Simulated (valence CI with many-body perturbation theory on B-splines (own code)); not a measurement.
**Which ion has this spectrum?**

A relativistic CI+MBPT calculation for an atom or ion with 33 electrons gives these levels (eV):

```
  J  Parity       E     g
3/2     odd     0.0  1.32
3/2    even   311.2  0.78
5/2    even   519.4  1.19
5/2     odd   848.5  0.84
7/2     odd   916.1  1.13
3/2     odd  1104.4  1.45
5/2     odd  1113.2  1.18
1/2     odd  1126.3  0.64
5/2    even  1325.0  1.45
1/2    even  1353.3  1.99
3/2    even  1354.7  1.18
5/2    even  1412.7  0.96
3/2    even  1414.8  0.88
1/2    even  1415.0  0.19
```

The energies are calculated, and their last digits are not significant.

(1) Which is it?
A. Fl81+
B. Og85+
C. Mc82+
D. Cn79+

Results:

(1) C. Mc82+, ground level (4s^2 4p1/2^2 4p3/2) J=3/2.

Timing: the run behind this took 4.6 min of wall time on one thread of Arm Neoverse V1. The host was shared, so the time is rough.
